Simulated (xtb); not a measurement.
xtb was given this input:
```
$ xtb mol.xyz --gfn 2 --chrg -1 --uhf 1 --etemp 3000 --json

# file mol.xyz
10

C      1.04930000     0.47290000    -0.01710000
C     -0.08340000    -0.53590000    -0.15270000
N     -1.36590000     0.14560000    -0.05470000
H      2.01030000    -0.01720000    -0.14770000
H      0.93970000     1.24960000    -0.76830000
H      1.02580000     0.93820000     0.96610000
H      0.04450000    -1.33070000     0.60370000
H     -0.04180000    -1.00560000    -1.13970000
H     -2.12890000    -0.51750000    -0.13890000
H     -1.44980000     0.60060000     0.84920000
```

**Question.** What does this run give for the total energy (a free energy at this electronic temperature), partial charges in atom order?

**Answer.** 
| Item | Result |
|---|---|
| total energy (a free energy at this electronic temperature) | -10.5749 Eh |
| partial charges in atom order | C1 -0.08, C2 0.03, N3 -0.52, H4 -0.11, H5 -0.03, H6 -0.03, H7 -0.11, H8 -0.07, H9 -0.06, H10 -0.02 |

Ethylamine doesn't bind the extra electron: its orbital lies at about +8.2 eV, and only the small basis set holds it on the molecule. The energy and charges therefore don't describe a stable anion.
